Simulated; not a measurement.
# Molecular dynamics of CH3BF2OSi

Input file:

```yaml
crystal:
  periodic: [false, false, false]
  atoms:
    - { symbol: F, position_ang: [1.096278, -1.48188, 1.135039] }
    - { symbol: C, position_ang: [0.817435, -0.442664, 0.244472] }
    - { symbol: B, position_ang: [-0.082476, -0.693394, -1.088109] }
    - { symbol: O, position_ang: [-1.037728, 0.249352, -1.00522] }
    - { symbol: Si, position_ang: [-0.579167, 0.797652, 0.578267] }
    - { symbol: F, position_ang: [-0.283289, 2.384189, 0.54568] }
    - { symbol: H, position_ang: [1.756225, 0.083746, -0.008177] }
    - { symbol: H, position_ang: [0.014749, -1.461979, -1.956434] }
    - { symbol: H, position_ang: [-1.613529, 0.518678, 1.537281] }
magnetization:
  spin_polarized: true
basis:
  gaussian: { orbitals: STO-3G }
hamiltonian:
  xc: { name: BHLYP }
md:
  timestep: 1.0
  n_steps: 96
  ensemble: nvt_nose_hoover
  temperature: 2000.0
  initial_velocities: maxwell_boltzmann
  seed: 381674
  temperature_schedule:
    - { n_steps: 23, end_temperature: 2000.0 }
    - { n_steps: 72, end_temperature: 500.0 }
```

Launched with:

```bash
$ dft run input.yaml --threads 1 --pin off --max-ram 2048MiB --backend cpu --events-out ev --progress --plain --runs-dir out
```

It starts from a relaxed structure.

Output, in part (step lines, the closing report, with atoms numbered from 0):

```
md step     0: t =     0.00 fs  T =  2000.0 K (target 2000.0 K)  F+E_penalty+E_count = -16899.59272275 eV  E_kin = 1.809640 eV  conserved = -16897.78308276 eV  (25 SCF iters)
md step     1: t =     1.00 fs  T =  1925.8 K (target 2000.0 K)  F+E_penalty+E_count = -16899.52471687 eV  E_kin = 1.742534 eV  conserved = -16897.78218436 eV  (28 SCF iters)
md step     2: t =     2.00 fs  T =  1724.0 K (target 2000.0 K)  F+E_penalty+E_count = -16899.33901245 eV  E_kin = 1.559923 eV  conserved = -16897.77910681 eV  (29 SCF iters)
md step     3: t =     3.00 fs  T =  1447.6 K (target 2000.0 K)  F+E_penalty+E_count = -16899.08519561 eV  E_kin = 1.309788 eV  conserved = -16897.77547949 eV  (29 SCF iters)
md step     4: t =     4.00 fs  T =  1160.2 K (target 2000.0 K)  F+E_penalty+E_count = -16898.82189524 eV  E_kin = 1.049807 eV  conserved = -16897.77226861 eV  (30 SCF iters)
md step     5: t =     5.00 fs  T =   918.2 K (target 2000.0 K)  F+E_penalty+E_count = -16898.60045192 eV  E_kin = 0.830827 eV  conserved = -16897.76996932 eV  (30 SCF iters)
md step     6: t =     6.00 fs  T =   761.5 K (target 2000.0 K)  F+E_penalty+E_count = -16898.45717085 eV  E_kin = 0.689013 eV  conserved = -16897.76871631 eV  (29 SCF iters)
md step     7: t =     7.00 fs  T =   713.3 K (target 2000.0 K)  F+E_penalty+E_count = -16898.41264562 eV  E_kin = 0.645416 eV  conserved = -16897.76805917 eV  (29 SCF iters)
md step     8: t =     8.00 fs  T =   785.7 K (target 2000.0 K)  F+E_penalty+E_count = -16898.47788874 eV  E_kin = 0.710916 eV  conserved = -16897.76816542 eV  (28 SCF iters)
md step     9: t =     9.00 fs  T =   972.9 K (target 2000.0 K)  F+E_penalty+E_count = -16898.64933044 eV  E_kin = 0.880263 eV  conserved = -16897.77078394 eV  (30 SCF iters)
md step    10: t =    10.00 fs  T =  1227.7 K (target 2000.0 K)  F+E_penalty+E_count = -16898.88439999 eV  E_kin = 1.110828 eV  conserved = -16897.77604619 eV  (29 SCF iters)
md step    11: t =    11.00 fs  T =  1465.0 K (target 2000.0 K)  F+E_penalty+E_count = -16899.10263095 eV  E_kin = 1.325531 eV  conserved = -16897.78059393 eV  (29 SCF iters)
md step    12: t =    12.00 fs  T =  1610.4 K (target 2000.0 K)  F+E_penalty+E_count = -16899.23423605 eV  E_kin = 1.457077 eV  conserved = -16897.78189403 eV  (29 SCF iters)
md step    13: t =    13.00 fs  T =  1640.1 K (target 2000.0 K)  F+E_penalty+E_count = -16899.25831699 eV  E_kin = 1.484001 eV  conserved = -16897.78042344 eV  (29 SCF iters)
md step    14: t =    14.00 fs  T =  1576.5 K (target 2000.0 K)  F+E_penalty+E_count = -16899.19700018 eV  E_kin = 1.426482 eV  conserved = -16897.77803875 eV  (28 SCF iters)
md step    15: t =    15.00 fs  T =  1457.5 K (target 2000.0 K)  F+E_penalty+E_count = -16899.08636116 eV  E_kin = 1.318802 eV  conserved = -16897.77647375 eV  (29 SCF iters)
md step    16: t =    16.00 fs  T =  1307.8 K (target 2000.0 K)  F+E_penalty+E_count = -16898.94935359 eV  E_kin = 1.183356 eV  conserved = -16897.77625233 eV  (29 SCF iters)
md step    17: t =    17.00 fs  T =  1132.1 K (target 2000.0 K)  F+E_penalty+E_count = -16898.78889003 eV  E_kin = 1.024387 eV  conserved = -16897.77601849 eV  (27 SCF iters)
md step    18: t =    18.00 fs  T =   938.4 K (target 2000.0 K)  F+E_penalty+E_count = -16898.60994195 eV  E_kin = 0.849058 eV  conserved = -16897.77355164 eV  (29 SCF iters)
md step    19: t =    19.00 fs  T =   768.4 K (target 2000.0 K)  F+E_penalty+E_count = -16898.45113276 eV  E_kin = 0.695281 eV  conserved = -16897.76955163 eV  (30 SCF iters)
md step    20: t =    20.00 fs  T =   681.5 K (target 2000.0 K)  F+E_penalty+E_count = -16898.37071084 eV  E_kin = 0.616608 eV  conserved = -16897.76876282 eV  (30 SCF iters)
md step    21: t =    21.00 fs  T =   688.4 K (target 2000.0 K)  F+E_penalty+E_count = -16898.37964140 eV  E_kin = 0.622918 eV  conserved = -16897.77237473 eV  (29 SCF iters)
md step    22: t =    22.00 fs  T =   737.2 K (target 2000.0 K)  F+E_penalty+E_count = -16898.42579729 eV  E_kin = 0.667069 eV  conserved = -16897.77549775 eV  (29 SCF iters)
md step    23: t =    23.00 fs  T =   778.6 K (target 2000.0 K)  F+E_penalty+E_count = -16898.46172797 eV  E_kin = 0.704467 eV  conserved = -16897.77530847 eV  (31 SCF iters)
md step    24: t =    24.00 fs  T =   811.2 K (target 1989.6 K)  F+E_penalty+E_count = -16898.48810514 eV  E_kin = 0.733973 eV  conserved = -16897.77361163 eV  (31 SCF iters)
md step    25: t =    25.00 fs  T =   859.6 K (target 1968.8 K)  F+E_penalty+E_count = -16898.52975417 eV  E_kin = 0.777776 eV  conserved = -16897.77305475 eV  (30 SCF iters)
md step    26: t =    26.00 fs  T =   931.8 K (target 1947.9 K)  F+E_penalty+E_count = -16898.59483195 eV  E_kin = 0.843079 eV  conserved = -16897.77463624 eV  (30 SCF iters)
md step    27: t =    27.00 fs  T =  1001.4 K (target 1927.1 K)  F+E_penalty+E_count = -16898.65840883 eV  E_kin = 0.906071 eV  conserved = -16897.77726758 eV  (32 SCF iters)
md step    28: t =    28.00 fs  T =  1026.5 K (target 1906.2 K)  F+E_penalty+E_count = -16898.67991635 eV  E_kin = 0.928781 eV  conserved = -16897.77830400 eV  (31 SCF iters)
md step    29: t =    29.00 fs  T =   991.1 K (target 1885.4 K)  F+E_penalty+E_count = -16898.64342591 eV  E_kin = 0.896774 eV  conserved = -16897.77613882 eV  (31 SCF iters)
md step    30: t =    30.00 fs  T =   925.7 K (target 1864.6 K)  F+E_penalty+E_count = -16898.57921536 eV  E_kin = 0.837583 eV  conserved = -16897.77340907 eV  (32 SCF iters)
md step    31: t =    31.00 fs  T =   868.7 K (target 1843.8 K)  F+E_penalty+E_count = -16898.52566007 eV  E_kin = 0.786005 eV  conserved = -16897.77366257 eV  (32 SCF iters)
md step    32: t =    32.00 fs  T =   820.4 K (target 1822.9 K)  F+E_penalty+E_count = -16898.48129540 eV  E_kin = 0.742322 eV  conserved = -16897.77516674 eV  (31 SCF iters)
md step    33: t =    33.00 fs  T =   763.5 K (target 1802.1 K)  F+E_penalty+E_count = -16898.42707085 eV  E_kin = 0.690850 eV  conserved = -16897.77454977 eV  (32 SCF iters)
md step    34: t =    34.00 fs  T =   708.2 K (target 1781.2 K)  F+E_penalty+E_count = -16898.37275036 eV  E_kin = 0.640781 eV  conserved = -16897.77236372 eV  (32 SCF iters)
md step    35: t =    35.00 fs  T =   687.8 K (target 1760.4 K)  F+E_penalty+E_count = -16898.35113867 eV  E_kin = 0.622310 eV  conserved = -16897.77126478 eV  (28 SCF iters)
md step    36: t =    36.00 fs  T =   719.6 K (target 1739.6 K)  F+E_penalty+E_count = -16898.37915175 eV  E_kin = 0.651067 eV  conserved = -16897.77266232 eV  (29 SCF iters)
md step    37: t =    37.00 fs  T =   781.5 K (target 1718.8 K)  F+E_penalty+E_count = -16898.43575123 eV  E_kin = 0.707157 eV  conserved = -16897.77554377 eV  (29 SCF iters)
md step    38: t =    38.00 fs  T =   828.6 K (target 1697.9 K)  F+E_penalty+E_count = -16898.47735115 eV  E_kin = 0.749703 eV  conserved = -16897.77722782 eV  (30 SCF iters)
md step    39: t =    39.00 fs  T =   833.5 K (target 1677.1 K)  F+E_penalty+E_count = -16898.47798642 eV  E_kin = 0.754172 eV  conserved = -16897.77619550 eV  (30 SCF iters)
md step    40: t =    40.00 fs  T =   807.9 K (target 1656.2 K)  F+E_penalty+E_count = -16898.45033180 eV  E_kin = 0.730998 eV  conserved = -16897.77456387 eV  (29 SCF iters)
md step    41: t =    41.00 fs  T =   773.0 K (target 1635.4 K)  F+E_penalty+E_count = -16898.41614596 eV  E_kin = 0.699431 eV  conserved = -16897.77477138 eV  (30 SCF iters)
md step    42: t =    42.00 fs  T =   727.7 K (target 1614.6 K)  F+E_penalty+E_count = -16898.37311281 eV  E_kin = 0.658408 eV  conserved = -16897.77552433 eV  (30 SCF iters)
md step    43: t =    43.00 fs  T =   663.7 K (target 1593.8 K)  F+E_penalty+E_count = -16898.31176280 eV  E_kin = 0.600555 eV  conserved = -16897.77466633 eV  (30 SCF iters)
md step    44: t =    44.00 fs  T =   595.7 K (target 1572.9 K)  F+E_penalty+E_count = -16898.24566616 eV  E_kin = 0.539027 eV  conserved = -16897.77256112 eV  (30 SCF iters)
md step    45: t =    45.00 fs  T =   557.3 K (target 1552.1 K)  F+E_penalty+E_count = -16898.20700113 eV  E_kin = 0.504246 eV  conserved = -16897.77100465 eV  (31 SCF iters)
md step    46: t =    46.00 fs  T =   573.7 K (target 1531.2 K)  F+E_penalty+E_count = -16898.21966843 eV  E_kin = 0.519109 eV  conserved = -16897.77116565 eV  (31 SCF iters)
md step    47: t =    47.00 fs  T =   642.5 K (target 1510.4 K)  F+E_penalty+E_count = -16898.28091669 eV  E_kin = 0.581371 eV  conserved = -16897.77276384 eV  (31 SCF iters)
md step    48: t =    48.00 fs  T =   738.0 K (target 1489.6 K)  F+E_penalty+E_count = -16898.36577612 eV  E_kin = 0.667769 eV  conserved = -16897.77427043 eV  (29 SCF iters)
md step    49: t =    49.00 fs  T =   835.5 K (target 1468.8 K)  F+E_penalty+E_count = -16898.45051471 eV  E_kin = 0.755999 eV  conserved = -16897.77433400 eV  (29 SCF iters)
md step    50: t =    50.00 fs  T =   931.1 K (target 1447.9 K)  F+E_penalty+E_count = -16898.53222105 eV  E_kin = 0.842456 eV  conserved = -16897.77365524 eV  (29 SCF iters)
md step    51: t =    51.00 fs  T =  1030.3 K (target 1427.1 K)  F+E_penalty+E_count = -16898.61807721 eV  E_kin = 0.932208 eV  conserved = -16897.77435805 eV  (29 SCF iters)
md step    52: t =    52.00 fs  T =  1118.5 K (target 1406.2 K)  F+E_penalty+E_count = -16898.69522663 eV  E_kin = 1.012057 eV  conserved = -16897.77676554 eV  (29 SCF iters)
md step    53: t =    53.00 fs  T =  1158.6 K (target 1385.4 K)  F+E_penalty+E_count = -16898.72763425 eV  E_kin = 1.048315 eV  conserved = -16897.77838784 eV  (29 SCF iters)
md step    54: t =    54.00 fs  T =  1125.8 K (target 1364.6 K)  F+E_penalty+E_count = -16898.69155459 eV  E_kin = 1.018605 eV  conserved = -16897.77755911 eV  (27 SCF iters)
md step    55: t =    55.00 fs  T =  1032.2 K (target 1343.8 K)  F+E_penalty+E_count = -16898.59948995 eV  E_kin = 0.933984 eV  conserved = -16897.77540088 eV  (30 SCF iters)
md step    56: t =    56.00 fs  T =   912.4 K (target 1322.9 K)  F+E_penalty+E_count = -16898.48453544 eV  E_kin = 0.825553 eV  conserved = -16897.77369627 eV  (31 SCF iters)
md step    57: t =    57.00 fs  T =   795.6 K (target 1302.1 K)  F+E_penalty+E_count = -16898.37378334 eV  E_kin = 0.719866 eV  conserved = -16897.77292327 eV  (30 SCF iters)
md step    58: t =    58.00 fs  T =   696.6 K (target 1281.2 K)  F+E_penalty+E_count = -16898.28000579 eV  E_kin = 0.630317 eV  conserved = -16897.77250763 eV  (30 SCF iters)
md step    59: t =    59.00 fs  T =   623.5 K (target 1260.4 K)  F+E_penalty+E_count = -16898.20979076 eV  E_kin = 0.564136 eV  conserved = -16897.77191052 eV  (30 SCF iters)
md step    60: t =    60.00 fs  T =   588.2 K (target 1239.6 K)  F+E_penalty+E_count = -16898.17333775 eV  E_kin = 0.532224 eV  conserved = -16897.77058960 eV  (29 SCF iters)
md step    61: t =    61.00 fs  T =   614.5 K (target 1218.8 K)  F+E_penalty+E_count = -16898.19230692 eV  E_kin = 0.556023 eV  conserved = -16897.76902129 eV  (31 SCF iters)
md step    62: t =    62.00 fs  T =   724.3 K (target 1197.9 K)  F+E_penalty+E_count = -16898.28897210 eV  E_kin = 0.655383 eV  conserved = -16897.77002614 eV  (31 SCF iters)
md step    63: t =    63.00 fs  T =   900.3 K (target 1177.1 K)  F+E_penalty+E_count = -16898.44735928 eV  E_kin = 0.814650 eV  conserved = -16897.77370595 eV  (30 SCF iters)
md step    64: t =    64.00 fs  T =  1086.1 K (target 1156.2 K)  F+E_penalty+E_count = -16898.61265236 eV  E_kin = 0.982737 eV  conserved = -16897.77654136 eV  (31 SCF iters)
md step    65: t =    65.00 fs  T =  1232.5 K (target 1135.4 K)  F+E_penalty+E_count = -16898.73930057 eV  E_kin = 1.115182 eV  conserved = -16897.77734336 eV  (30 SCF iters)
md step    66: t =    66.00 fs  T =  1321.0 K (target 1114.6 K)  F+E_penalty+E_count = -16898.81184351 eV  E_kin = 1.195256 eV  conserved = -16897.77707661 eV  (30 SCF iters)
md step    67: t =    67.00 fs  T =  1354.1 K (target 1093.8 K)  F+E_penalty+E_count = -16898.83339284 eV  E_kin = 1.225185 eV  conserved = -16897.77628106 eV  (29 SCF iters)
md step    68: t =    68.00 fs  T =  1343.6 K (target 1072.9 K)  F+E_penalty+E_count = -16898.81563080 eV  E_kin = 1.215755 eV  conserved = -16897.77555500 eV  (30 SCF iters)
md step    69: t =    69.00 fs  T =  1298.8 K (target 1052.1 K)  F+E_penalty+E_count = -16898.76786771 eV  E_kin = 1.175152 eV  conserved = -16897.77579877 eV  (30 SCF iters)
md step    70: t =    70.00 fs  T =  1215.8 K (target 1031.2 K)  F+E_penalty+E_count = -16898.68582912 eV  E_kin = 1.100125 eV  conserved = -16897.77579449 eV  (30 SCF iters)
md step    71: t =    71.00 fs  T =  1098.7 K (target 1010.4 K)  F+E_penalty+E_count = -16898.57069439 eV  E_kin = 0.994081 eV  conserved = -16897.77312709 eV  (29 SCF iters)
md step    72: t =    72.00 fs  T =   989.4 K (target 989.6 K)  F+E_penalty+E_count = -16898.46197487 eV  E_kin = 0.895233 eV  conserved = -16897.76904314 eV  (27 SCF iters)
md step    73: t =    73.00 fs  T =   949.4 K (target 968.8 K)  F+E_penalty+E_count = -16898.41907560 eV  E_kin = 0.859075 eV  conserved = -16897.76768202 eV  (28 SCF iters)
md step    74: t =    74.00 fs  T =  1002.3 K (target 947.9 K)  F+E_penalty+E_count = -16898.46348044 eV  E_kin = 0.906899 eV  conserved = -16897.76968839 eV  (29 SCF iters)
md step    75: t =    75.00 fs  T =  1120.7 K (target 927.1 K)  F+E_penalty+E_count = -16898.56709729 eV  E_kin = 1.013988 eV  conserved = -16897.77211159 eV  (29 SCF iters)
md step    76: t =    76.00 fs  T =  1265.6 K (target 906.2 K)  F+E_penalty+E_count = -16898.69266694 eV  E_kin = 1.145096 eV  conserved = -16897.77316151 eV  (29 SCF iters)
md step    77: t =    77.00 fs  T =  1417.3 K (target 885.4 K)  F+E_penalty+E_count = -16898.82263823 eV  E_kin = 1.282429 eV  conserved = -16897.77311744 eV  (29 SCF iters)
md step    78: t =    78.00 fs  T =  1573.2 K (target 864.6 K)  F+E_penalty+E_count = -16898.95606336 eV  E_kin = 1.423460 eV  conserved = -16897.77351200 eV  (29 SCF iters)
md step    79: t =    79.00 fs  T =  1722.5 K (target 843.8 K)  F+E_penalty+E_count = -16899.08483716 eV  E_kin = 1.558557 eV  conserved = -16897.77576550 eV  (29 SCF iters)
md step    80: t =    80.00 fs  T =  1827.2 K (target 822.9 K)  F+E_penalty+E_count = -16899.17362028 eV  E_kin = 1.653285 eV  conserved = -16897.77873134 eV  (29 SCF iters)
md step    81: t =    81.00 fs  T =  1839.9 K (target 802.1 K)  F+E_penalty+E_count = -16899.17703753 eV  E_kin = 1.664767 eV  conserved = -16897.77947746 eV  (29 SCF iters)
md step    82: t =    82.00 fs  T =  1746.9 K (target 781.2 K)  F+E_penalty+E_count = -16899.08220593 eV  E_kin = 1.580620 eV  conserved = -16897.77699867 eV  (29 SCF iters)
md step    83: t =    83.00 fs  T =  1583.6 K (target 760.4 K)  F+E_penalty+E_count = -16898.92381883 eV  E_kin = 1.432850 eV  conserved = -16897.77363493 eV  (29 SCF iters)
md step    84: t =    84.00 fs  T =  1402.0 K (target 739.6 K)  F+E_penalty+E_count = -16898.75159392 eV  E_kin = 1.268571 eV  conserved = -16897.77189944 eV  (29 SCF iters)
md step    85: t =    85.00 fs  T =  1235.3 K (target 718.8 K)  F+E_penalty+E_count = -16898.59465915 eV  E_kin = 1.117730 eV  conserved = -16897.77107658 eV  (29 SCF iters)
md step    86: t =    86.00 fs  T =  1103.2 K (target 697.9 K)  F+E_penalty+E_count = -16898.46892861 eV  E_kin = 0.998172 eV  conserved = -16897.76942420 eV  (29 SCF iters)
md step    87: t =    87.00 fs  T =  1033.6 K (target 677.1 K)  F+E_penalty+E_count = -16898.40009660 eV  E_kin = 0.935208 eV  conserved = -16897.76757121 eV  (29 SCF iters)
md step    88: t =    88.00 fs  T =  1053.6 K (target 656.2 K)  F+E_penalty+E_count = -16898.41477453 eV  E_kin = 0.953359 eV  conserved = -16897.76791580 eV  (29 SCF iters)
md step    89: t =    89.00 fs  T =  1156.6 K (target 635.4 K)  F+E_penalty+E_count = -16898.50707352 eV  E_kin = 1.046515 eV  conserved = -16897.77097653 eV  (29 SCF iters)
md step    90: t =    90.00 fs  T =  1295.2 K (target 614.6 K)  F+E_penalty+E_count = -16898.63162231 eV  E_kin = 1.171961 eV  conserved = -16897.77423891 eV  (29 SCF iters)
md step    91: t =    91.00 fs  T =  1417.5 K (target 593.8 K)  F+E_penalty+E_count = -16898.73911310 eV  E_kin = 1.282608 eV  conserved = -16897.77541020 eV  (26 SCF iters)
md step    92: t =    92.00 fs  T =  1501.3 K (target 572.9 K)  F+E_penalty+E_count = -16898.80999856 eV  E_kin = 1.358450 eV  conserved = -16897.77474058 eV  (29 SCF iters)
md step    93: t =    93.00 fs  T =  1552.2 K (target 552.1 K)  F+E_penalty+E_count = -16898.85148108 eV  E_kin = 1.404437 eV  conserved = -16897.77426960 eV  (28 SCF iters)
md step    94: t =    94.00 fs  T =  1575.3 K (target 531.2 K)  F+E_penalty+E_count = -16898.86937767 eV  E_kin = 1.425395 eV  conserved = -16897.77481936 eV  (28 SCF iters)
md step    95: t =    95.00 fs  T =  1565.8 K (target 510.4 K)  F+E_penalty+E_count = -16898.85762755 eV  E_kin = 1.416775 eV  conserved = -16897.77475003 eV  (28 SCF iters)
md step    96: t =    96.00 fs  T =  1529.1 K (target 500.0 K)  F+E_penalty+E_count = -16898.82025925 eV  E_kin = 1.383577 eV  conserved = -16897.77301443 eV  (27 SCF iters)
Total energy: -16898.82036700 eV, -621.0201940556 hartree
Atom 0 at     1.051358    -1.381442     1.072154 Å, force     1.459398    -4.860395     3.629920 eV/Å
Atom 1 at     0.832508    -0.377813     0.281113 Å, force    -1.862434     3.196520    -4.761698 eV/Å
Atom 2 at    -0.001815    -0.610636    -1.180363 Å, force    -0.036179    -0.394060     1.747935 eV/Å
Atom 3 at    -1.100842     0.151318    -0.934249 Å, force     0.040374    -0.176990    -1.208697 eV/Å
Atom 4 at    -0.654700     0.734143     0.633486 Å, force     1.683630     2.826961    -0.628516 eV/Å
Atom 5 at    -0.138997     2.362770     0.497420 Å, force    -1.419086    -2.532887     0.319740 eV/Å
Atom 6 at     1.747478     0.151909     0.014494 Å, force     0.655170     0.727990     0.429709 eV/Å
Atom 7 at     0.269579    -1.344964    -2.094756 Å, force    -0.590032     1.048019     0.647175 eV/Å
Atom 8 at    -1.670915     0.509435     1.635527 Å, force     0.069159     0.164841    -0.175569 eV/Å
Dipole moment:    -0.154579     0.146000     0.257566 e Å
```

The run went to its last step. The conserved energy stayed within 1.8 meV per atom of its start (net change 1.1 meV per atom), so the integration is sound. The schedule's set-point averaged 980 K over the second half and the system 1188 K, so it lags behind the ramp. A run of 0.096 ps of so small a system gives no equilibrium averages. Limits of this set-up: minimal basis.

The same pairs are bonded in the first frame and the last. Pairs count as bonded within 1.25 times the sum of covalent radii (0.12 Å more for H–H).

Last frame:

```xyz
9
Properties=species:S:1:pos:R:3
F 1.051 -1.381 1.072
C 0.833 -0.378 0.281
B -0.002 -0.611 -1.180
O -1.101 0.151 -0.934
Si -0.655 0.734 0.633
F -0.139 2.363 0.497
H 1.748 0.152 0.015
H 0.270 -1.345 -2.095
H -1.671 0.509 1.635
```

Run time: 8.8 min on 1 thread of Intel(R) Xeon(R) Platinum 8259CL CPU @ 2.50GHz (Skylake/Cascade Lake), on a shared host, peak memory 0.15 GiB.
